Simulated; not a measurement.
Values are calculated unless marked as measured or tabulated.
Question: Code: a radial shooting solver on a logarithmic mesh with Libxc functionals. Model: scalar-relativistic Kohn-Sham, LDA (Slater exchange, Perdew-Wang correlation), spin-unpolarised, spherical densities, finite nucleus; Fermi nuclear charge, rms radius of each element as measured or else 0.836 A^(1/3) + 0.57 fm. Response by self-consistent Sternheimer equations with the Hartree and adiabatic LDA kernel, the relativistic mass of each level held fixed and spin-orbit coupling left out. For heavy and open-shell atoms this level of theory can miss by tens of per cent. Rank Pd+, Ru+, Ga+, Am, Db+, Eu, Zn (NIST ground configurations) by static dipole polarisability, largest first.

Answer: Eu 163.7, Am 132.4, Db+ 39.69, Zn 36.16, Ru+ 16.79, Ga+ 16.70, Pd+ 12.32 bohr^3.

Cost: 7 timed runs behind this needed 0.4 to 3.8 s of wall time each (median 0.88 s), on one thread (processor not recorded).
